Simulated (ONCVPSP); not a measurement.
Before and after: ONCV potential for curium (Cm)

curium (Cm), optimised norm-conserving Vanderbilt (ONCV), made with ONCVPSP 4.0.1 (PBE, scalar-relativistic). Core [Xe] 4f14 5d10, reference 5f7 6s2 6p6 6d1 7s2. Waves: 6s+7s: rc 2.30 bohr, ncon 4, nbas 7, qcut 6.2 1/bohr, 2 projectors; 6p: rc 2.55 bohr, ncon 4, nbas 7, qcut 6.7 1/bohr, 1 projector; 6d: rc 2.65 bohr, ncon 5, nbas 8, qcut 4.2 1/bohr, 1 projector; 5f: rc 1.50 bohr, ncon 4, nbas 8, qcut 12.7 1/bohr, 3 projectors, debl 0.7 Ha. Local part: polynomial inside 1.35 bohr (lpopt 4, dvloc0 -1 Ha). Core correction: Teter function, fcfact 2.25, rcfact 1.35.

Change: p: rc 3.34.

Cutoffs: the cutoffs (Ha) at which the residual kinetic energy of the hardest occupied pseudo-wave falls to 1 and 0.1 mHa per electron; they do not see the model core or the augmentation charge, which bear on the density cutoff. Errors are all-electron minus pseudo energies relative to the spin-unpolarised reference configuration.

Predict the effect on cutoff, ghosts and configuration errors.

The potential gets neither clearly harder nor softer (57 Ha and 64 Ha → 57 Ha and 64 Ha); the f channel sets the loose cutoff, while the largest relative change is in p, which becomes softer; of the 3 tests that both files solve, the error grows in 1 and shrinks in 1 by more than 15 % and 0.3 meV (median size 11.5 → 9.0 meV); neither file shows a bound ghost.

```tsv
quantity	base	changed
cutoff, loose	57 Ha	57 Ha
cutoff, tight	64 Ha	64 Ha
loose cutoff by channel	s 12 Ha, p 11 Ha, d 5.5 Ha, f 57 Ha	s 12 Ha, p 6.4 Ha, d 5.5 Ha, f 57 Ha
bound ghosts	none	none
GHOST(+) flags under 300 eV	s at 42.6 eV	s at 42.6 eV
tests with a reliable result	3 of 4	3 of 4
error for 5f7 6s2 6p6 6d1 7s1, meV [ΔE 7.14 eV]	-4.4	-4.1
error for 5f7 6s2 6p6 6d1 7s0, meV [ΔE 19.97 eV]	-11	-9.0
error for 5f6 6s2 6p6 6d2 7s1, meV [ΔE 13.97 eV]	+90	+163
s: phases at 2.33 bohr within 0.05 rad from the reference energy up to (Ha; the scan ends near 5)	1.5	1.5
d: phases at 2.69 bohr within 0.05 rad from the reference energy up to (Ha; the scan ends near 5)	1.1	1.1
f: phases at 1.52 bohr within 0.05 rad from the reference energy up to (Ha; the scan ends near 5)	to the end of the scan	to the end of the scan
rms error of d²Exc/dni dnj with the model core, mHa	2.13	2.17
```

Of two timed runs behind this, the shorter took 5.8 s of wall time and the longer 6 s, on one thread (processor not recorded).
